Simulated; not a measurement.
Task: Charge is removed step by step from the 4s1/2 level of Cn, starting from [Rn] 5f14 6d10 7s2. Calculated with a radial shooting solver on a logarithmic mesh with Libxc functionals: Dirac Kohn-Sham, PBE, spin-unpolarised, spherical densities, point nucleus. At the starting occupation the eigenvalue is -2987.7 eV. Estimate the energy to remove one whole electron from this level, the eigenvalue at the end, and how far E(n) bends from a straight line.

Result: Delta-SCF 3014.2 eV; final eigenvalue -3041.1 eV; the deviation from the straight line is -6.677 eV at 0.5 electron removed, the largest on the grid computed. Slater's transition state (half an electron removed) gives 3014.1 eV. Integrating minus the eigenvalue over the occupation (Janak's theorem) gives 3014.2 eV. The mean slope of the eigenvalue, de/dn, is 53.4 eV per electron.

Cost: 11 timed runs behind this needed 0.14 to 0.15 s of wall time each (median 0.15 s), on one thread (processor not recorded).
